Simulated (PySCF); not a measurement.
Species: 2-bromobutane, C4H9Br.
Geometry (PBE0-D3(BJ)/def2-TZVP, Å), atoms numbered from 1 in this order:
```
atom  x, y, z in Å
C1     1.853   -0.331    0.510
C2     0.638   -0.194   -0.387
C3    -0.645    0.170    0.330
C4    -1.857    0.158   -0.569
Br5   -0.483    1.957    1.147
H6     1.687   -1.086    1.283
H7     2.081    0.613    1.008
H8     2.729   -0.631   -0.068
H9     0.446   -1.149   -0.893
H10    0.823    0.542   -1.176
H11   -0.795   -0.482    1.192
H12   -1.988   -0.846   -0.985
H13   -1.734    0.858   -1.397
H14   -2.762    0.424   -0.023
```

The closed-shell ground state was solved at several levels (PySCF, density fitting, gas phase). Isolated species at its PBE0-D3(BJ)/def2-TZVP geometry (one conformer only). The calculation is non-relativistic and has no spin–orbit coupling, an omission that weighs most on bromine.

```
                level  basis functions  total energy (Eh)  HOMO (eV)  LUMO (eV)  gap (eV)  dipole (D)
CAM-B3LYP/aug-cc-pVTZ              450         -2732.1440      -9.12       0.20      9.32        2.30
     wB97X-D/pcSseg-2              333         -2732.1293      -9.62       1.90     11.52        2.31
  wB97X-D/aug-cc-pVTZ              450         -2732.1233      -9.62       0.81     10.43        2.30
     PBE0/aug-cc-pVTZ              450         -2731.6188      -7.76      -0.14      7.62        2.30
       B97-2/pcSseg-2              333         -2732.7396      -7.50       0.06      7.56        2.30
         KT3/pcSseg-2              333         -2743.8580      -6.57      -0.94      5.63        2.18
```

Question: Estimate the row for PBE0/pcSseg-2, a basis of 333 functions; the other rows only guide the guess.

Answer: Total energy -2731.6202 Eh, HOMO -7.76 eV, LUMO 0.10 eV, gap 7.86 eV, dipole 2.30 D.

Question: Over all these levels, which gives the widest orbital gap and which the narrowest?

Answer: wB97X-D/pcSseg-2 (range-separated hybrid) has the widest, 11.52 eV, and KT3/pcSseg-2 (GGA) the narrowest, 5.63 eV. The two share the basis. From the narrowest to the widest the HOMO moves by -3.05 eV and the LUMO by +2.84 eV.

Question: In the pcSseg-2 basis, how does the gap go with the fixed share of exact exchange?

Answer: KT3 (0 %) 5.63 eV; B97-2 (21 %) 7.56 eV; PBE0 (25 %) 7.86 eV. Each rise in the share widens the gap here.

Question: How far do the dipole and the HOMO energy spread over the levels?

Answer: The dipole runs from 2.18 to 2.31 D (mean 2.28 D) and the HOMO from -9.62 to -6.57 eV.

The pairwise dispersion term of wB97X-D wasn't added to the energies; at a given geometry it leaves orbitals and properties as they are.

Wall time of the runs with 14 atoms in the input: B97-2/pcSseg-2 NMR shielding, 1.8 min; PBE0/pcSseg-2 NMR shielding, 2.2 min; KT3/pcSseg-2 NMR shielding, 2.5 min; wB97X-D/pcSseg-2 NMR shielding, 2.5 min; TDDFT PBE0/aug-cc-pVTZ, 5.2 min; TDDFT CAM-B3LYP/aug-cc-pVTZ, 5.6 min; TDDFT wB97X-D/aug-cc-pVTZ, 21 min. They ran on 2 threads of Intel Xeon at 2.5 GHz. This isn't a like-for-like benchmark. The hosts were shared with other jobs, which can slow a run.
